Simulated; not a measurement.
Values are calculated unless marked as measured or tabulated.
Question: At V, configuration [Xe] 4f14 5d10 6p1 6d2 (not the ground configuration). Level of theory: Dirac Kohn-Sham, LDA (Slater exchange, Perdew-Wang correlation), spin-unpolarised, spherical densities, point nucleus; open shells fill j = l - 1/2 first (a radial shooting solver on a logarithmic mesh with Libxc functionals).

Spin-orbit splittings of the eigenvalues, e(l+1/2) - e(l-1/2), with zeta = 2 splitting/(2l+1) and mean radii in bohr:

| shell | occ. | splitting (eV) | zeta (eV) | <r> j=l-1/2 | <r> j=l+1/2 |
|---|---|---|---|---|---|
| 2p | 6 | 2598 | 1732 | 0.05197 | 0.06127 |
| 3p | 6 | 585.6 | 390.4 | 0.1560 | 0.1729 |
| 3d | 10 | 123.2 | 49.28 | 0.1498 | 0.1549 |
| 4p | 6 | 146.5 | 97.69 | 0.3633 | 0.3986 |
| 4d | 10 | 27.32 | 10.93 | 0.4001 | 0.4112 |
| 4f | 14 | 6.504 | 1.858 | 0.4148 | 0.4206 |
| 5p | 6 | ? | ? | 0.8319 | 0.9165 |
| 5d | 10 | 4.095 | 1.638 | 1.081 | 1.113 |
| 6p | 1 | 5.188 | 3.459 | 1.975 | 2.158 |
| 6d | 2 | 0.6247 | 0.2499 | 2.785 | 2.843 |

Estimate the 5p splitting.

Answer: 30.27 eV (zeta = 20.18 eV).

Run time: the calculation behind this took 0.26 s (wall time) on one thread of Arm Neoverse N1. The host was shared, so the time is rough.
